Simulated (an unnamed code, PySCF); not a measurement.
Reaction R1 → P1, each structure at its B3LYP-D3(BJ)/def2-TZVP stationary point, reached from a drawn start; harmonic modes at that level show minima.
R1, BClH6OSi (SMILES BO[SiH3].Cl) (charge 0, multiplicity 1):
```xyz
10

Si    -1.352     0.281     0.313
O      0.279     0.023     0.018
B      1.397     0.569     0.556
H     -1.929    -1.006     0.742
H     -1.960     0.730    -0.953
H     -1.496     1.308     1.366
H      1.298     1.401     1.410
H      2.451     0.190     0.148
Cl     0.690    -2.200    -2.264
H      0.623    -1.296    -1.338
```
P1, BClH6OSi (SMILES BCl.O[SiH3]) (charge 0, multiplicity 1, Z-matrix in Å and degrees):
```
Si
O 1 1.6267
H 2 0.9659 1 116.08
H 1 1.4720 2 107.67 3 170.74
H 1 1.4724 4 113.95 2 -129.96
H 1 1.5385 4 103.64 5 -111.42
B 6 1.4855 1 131.73 4 -156.55
H 7 1.1878 6 96.82 1 96.92
H 7 1.1880 8 122.03 6 -97.87
Cl 7 1.8254 8 115.15 6 114.37
```

P less R. No zero-point or thermal terms. One arrangement of each flexible species, with no search for the lowest. No counterpoise correction.

Codes used: unnamed code (Gaussian basis) for Hartree–Fock, density functionals and correlated methods; PySCF for the D3/D4 terms. All values are computed, each at the level named.

Problem. One of these levels gives 7.4 kJ/mol for the reaction energy. Which?
A) SVWN5/def2-TZVPPD
B) PBE0/def2-TZVPPD
C) B3LYP-D4/def2-TZVPPD
D) HF/aug-cc-pV(T+d)Z

Solution. A, SVWN5/def2-TZVPPD. The others give 83.6 (HF/aug-cc-pV(T+d)Z), 46.4 (B3LYP-D4/def2-TZVPPD), 29.4 (PBE0/def2-TZVPPD)

The unnamed code is a program for electronic structure.
